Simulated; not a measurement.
Reactions of `O[B](F)[GeH3]`.

Gas-phase electronic energies from the program, PBE0-D4/def2-TZVP geometries. CCSD(T)/CBS adds triple-zeta CCSD(T) − MP2 to the extrapolated MP2 energy (def2 sets, frozen cores). This one scheme is used for every species. Functionals use def2-TZVPP. Elements past krypton have def2 core potentials. For Ge, I, Ti outer-core shells are correlated without core-valence functions, which leaves a few kJ/mol of doubt a bond. Scalar relativity is left out up to krypton. Each species was taken in one conformer, which may not be the lowest.

```
                                                                                                                                    reaction  B2PLYP (kJ/mol)  HF/CBS(def2) (kJ/mol)  CCSD(T)/CBS(def2) (kJ/mol)
                                                                           `O[B](F)[GeH3]` + `CCN[SiH2]Cl` → `CC[N]([GeH3])[SiH2]Cl` + `OBF`              -20                    -26                         -25
                                                                             `O[B](F)[GeH3]` + `NCS[SiH3]` → `OB(F)S[SiH3]` + `N[CH2][GeH3]`              -98                   -104                         -98
                                                                                       `O[B](F)[GeH3]` + `CCCCl` → `O[B]([GeH3])CCl` + `CCF`              190                    194                         191
                                                               `O[B](F)[GeH3]` + `O[SiH2]C#C[SiH2]O` → `O[SiH2]C#[C][GeH3]` + `O[SiH2]B(O)F`               40                     36                          41
                                                                                                  `O[B](F)[GeH3]` + HI → `[GeH3][I]` + `OBF`             -101                   -122                         -97
                                                                                   `O[B](F)[GeH3]` + dimethylamine → `C[N](C)[GeH3]` + `OBF`              -13                    -20                         -14
`O[B](F)[GeH3]` + `CC1=CC(C(F)(F)F)=[O+][Ti-]([OH])([Cl])([Cl])[O]1` → `F[B](Cl)[GeH3]` + `CC1=CC(C(F)(F)F)=[O+][Ti-]([OH])([OH])([Cl])[O]1`               71                     77                          71
                                                                         `O[B](F)[GeH3]` + `[CH3][AlH][CH3]` → `CB(O)F` + `[CH3][AlH][GeH3]`              -55                    -63                         -54
                                                                           `O[B](F)[GeH3]` + `O[SiH](Cl)Cl` → `Cl[SiH](Cl)[O][GeH3]` + `OBF`              -61                    -85                         -57
                                                                                                     `O[B](F)[GeH3]` + NH₃ → `NB(O)F` + GeH₄             -111                   -132                        -104
```

Largest T1 diagnostic: 0.021, for `CC1=CC(C(F)(F)F)=[O+][Ti-]([OH])([Cl])([Cl])[O]1`.

Wall times of runs on species here (2 to 20 atoms): PBE0-D4/def2-TZVPP single point (28 runs), 0.35 to 8.5 s each on 2 to 11 threads, plus one NVIDIA H100 GPU for 3 of the runs; PBE0-D4/def2-TZVP relaxation (28 runs), 2 s to 1.8 min each on 2 to 11 threads, plus one NVIDIA H100 GPU for 3 of the runs; CCSD(T)/def2-TZVPP single point (28 runs), 0.8 s to 7.6 min each on 2 to 11 threads, plus one NVIDIA H100 GPU for 4 of the runs; PBE0-D4/def2-TZVP vibrational analysis (23 runs), 3.6 s to 4.1 min each on 2 to 4 threads, plus one NVIDIA H100 GPU for one of the runs. They ran on various AMD EPYC, Arm Neoverse and Intel Xeon processors (where recorded). Some hosts and some GPUs were shared, so the times are rough. The program was a development build.
